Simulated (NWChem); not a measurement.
```
                 SMILES   formula  geometry optimised at
-  --------------------  --------  ---------------------
A                C[Se]S    CH4SSe          PBE0/def2-SVP
B        O(C)B([SiH3])F  CH6BFOSi          PBE0/def2-SVP
C  [CH3][SnH]([Cl])[Cl]  CH4Cl2Sn          PBE0/def2-SVP
D      [I][Al]([Cl])[F]    AlIClF          PBE0/def2-SVP
```

Question: Rank by dipole moment, lowest first, as NWChem gives it at BLYP/def2-SVP; def2 core potentials past Kr. Flexible species stand in one conformer each, which need not be the lowest.

Answer: D (0.83 D), A (1.55 D), B (2.21 D), C (3.22 D)
